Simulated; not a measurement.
The numbers below are computed, except where a source is named.
Task: Coulomb parameter of the 4f shell of the promethium ion Pm3+ in the model configuration [Xe] 4f2.5 6s1.5, as a second difference U = [E(n + 0.5) + E(n - 0.5) - 2 E(n)] / (0.5)^2 with all orbitals relaxed. "Bare": the charge of the atom changes with n. "Screened": the 6s shell takes up the change at fixed total charge, which measures U(4f,4f) + U(6s,6s) - 2 U(4f,6s). Code: a radial shooting solver on a logarithmic mesh with Libxc functionals. Model: scalar-relativistic Kohn-Sham, LDA (Slater exchange, Perdew-Wang correlation), spin-unpolarised, spherical densities, finite nucleus; Fermi nuclear charge, rms radius 4.962 fm. Estimate both.

Result: U(bare) = 20.165 eV, U(screened by 6s) = 9.000 eV, against the Slater integral F0(4f,4f) = 29.437 eV with frozen orbitals.

Run times: 5 timed runs behind this took 0.13 s of wall time each, on one thread (processor not recorded).
